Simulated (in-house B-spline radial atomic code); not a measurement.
RPA and G0W0 on B3LYP (VWN-RPA): Mc⁴⁺

Configuration [Rn] 5f14 6d10 7s1, highest spin, mean-field start B3LYP (VWN-RPA). Computed with an all-electron radial atomic-structure program (B-spline basis): all electrons, scalar-relativistic (spin-free one-electron X2C), finite nucleus, each spin shell either full or empty, empty states to l = 9 with an (l + 1/2)⁻⁴ tail; G0W0 by contour deformation at full frequency.

The configuration is carried over from the isoelectronic series.

Without the two-electron picture change, the correlation of inner shells comes somewhat too large for so heavy an element.

RPA overbinds a lone outer s electron by self-correlation, and G0W0 tends to as well.

Command:
```bash
python run_gw.py task.json out
```
Settings (radii: box in bohr, nucleus in fm):
```
Z                        115
electrons                111
configuration            [Rn] 5f14 6d10 7s1
hamiltonian              x2c
method                   b3lyp
lmax                     9
rms_radius               6.10357
spin_polarised           True
box_radius               11.96
intervals                66
```

Run time, properties included: 24 s on 1 thread of Arm Neoverse N1, on a shared host.

Energies (hartree):

```
                                     term         value
                         mean-field total  -50563.81843
Hartree-Fock functional on these orbitals  -50546.84822
                      direct second order       -12.332
                    second-order exchange        2.9558
                         SOSEX correction        2.8147
```

Problem. What is the RPA correlation energy, and what remains with SOSEX?

Solution. RPA gives -10.964 hartree (-2.69 eV per electron); RPA + SOSEX gives -8.149, and the second-order doubles -9.3765 hartree (no singles). RPA lacks exchange-type terms and so overcorrelates at short range.

Quasi-particle levels (eV):

| level | occupied | mean field | Σx - vxc | Σc | QP weight | G0W0 |
| --- | --- | --- | --- | --- | --- | --- |
| 7s up | yes | -55.55 | -3.22 | ? | ? | ? |
| 6d down | yes | -60.88 | -5.40 | -0.49 | 0.883 | -66.77 |
| 7s down | no | -52.43 | 6.40 | -2.81 | 0.958 | -48.84 |

G0W0 = mean field + (Σx - vxc) + Σc, with Σc (partial-wave tail included) taken at the quasi-particle energy. Only the outer levels were computed. Levels of low weight are left out.

Problem. Where does G0W0 put 7s up?

Solution. At -60.39 eV, with Σc = -1.63 eV and a quasi-particle weight of 0.944.
